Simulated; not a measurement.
Reaction (germylene formation by 1,1-elimination): `[CH3][GeH]([NH2])[Cl]` → `[CH3][Ge][Cl]` + NH₃

Gas-phase electronic energies from the program, PBE0-D4/def2-TZVP geometries. CCSD(T)/CBS adds triple-zeta CCSD(T) − MP2 to the extrapolated MP2 energy (def2 sets, frozen cores). This one scheme is used for every species. DFT in def2-TZVPP. HSE06 is defined as in plane-wave codes. For Ge outer-core shells are correlated without core-valence functions, which leaves a few kJ/mol of doubt a bond. Scalar relativity is left out up to krypton. Each species was taken in one conformer, which may not be the lowest.

`[CH3][GeH]([NH2])[Cl]`:

```xyz
10

C     0.644   -0.576    1.212
Ge   -0.558    0.352    0.014
N     0.291    0.692   -1.562
Cl   -2.285   -0.959   -0.260
H     0.965   -1.513    0.757
H     1.518    0.044    1.413
H     0.134   -0.800    2.149
H    -1.136    1.675    0.531
H    -0.257    1.207   -2.237
H     0.683   -0.122   -2.016
```

`[CH3][Ge][Cl]`:

```xyz
6

C     0.341   -0.531    0.062
Ge   -1.507    0.187    0.002
Cl   -0.932    2.291   -0.278
H     0.347   -1.615    0.192
H     0.887   -0.061    0.886
H     0.865   -0.271   -0.863
```

NH₃:

```xyz
4

N     0.245    0.010    0.138
H     0.323   -0.511   -0.726
H    -0.480   -0.434    0.689
H    -0.088    0.935   -0.101
```

**Question.** Is it downhill or uphill in electronic energy at CCSD(T)/CBS, and by how much? (Estimate.)

**Answer.** Computed: Uphill: ΔE = +29.7 kcal/mol.

**Question.** What do these levels give: B97M-V, HSE06, BHLYP, RPA@PBE/def2-TZVPP, CCSD/def2-SVP, HF/CBS(def2)? (An estimate is asked.)

**Answer.** Computed: B97M-V 31.1, HSE06 29.2, BHLYP 27.8, RPA@PBE/def2-TZVPP 30.0, CCSD/def2-SVP 31.9, HF/CBS(def2) 28.4 kcal/mol.

Largest T1 diagnostic among the species: 0.012.

From r2SCAN to r2SCAN0 (25 % exact exchange), in def2-TZVPP and without D4, ΔE moves by +1.6 kcal/mol. Leaving LDA and LC-ωPBE aside and taking each functional with its dispersion term where it has one, the values, not all of them listed here, spread over 13.9 kcal/mol, from BLYP-D4 to PBE-QIDH. LDA lies +9.7 kcal/mol from PBE without D4. In def2-TZVPP, CCSD(T) changes the Hartree–Fock value by +3.9 kcal/mol (the triples alone add +0.4 kcal/mol) and MP2 changes it by +6.9 kcal/mol.

Wall times of runs on species here (4 to 10 atoms): BLYP-D4/def2-TZVPP single point (3 runs), 0.46 to 2.3 s each; LC-wPBE/def2-TZVPP single point (2 runs), 0.75 to 2.8 s each; CCSD(T)/def2-SVP single point (3 runs), 0.51 to 6.5 s each; B97M-V/def2-TZVPP single point (3 runs), 1.2 to 11 s each; CCSD(T)/def2-TZVPP single point (3 runs), 1.6 s to 3 min each; PBE0-D4/def2-TZVP vibrational analysis (3 runs), 7.5 s to 2.4 min each. They ran on 2 to 4 threads of AMD EPYC 7R13 or Arm Neoverse V1 (where recorded). Some hosts were shared, and the program was a development build.
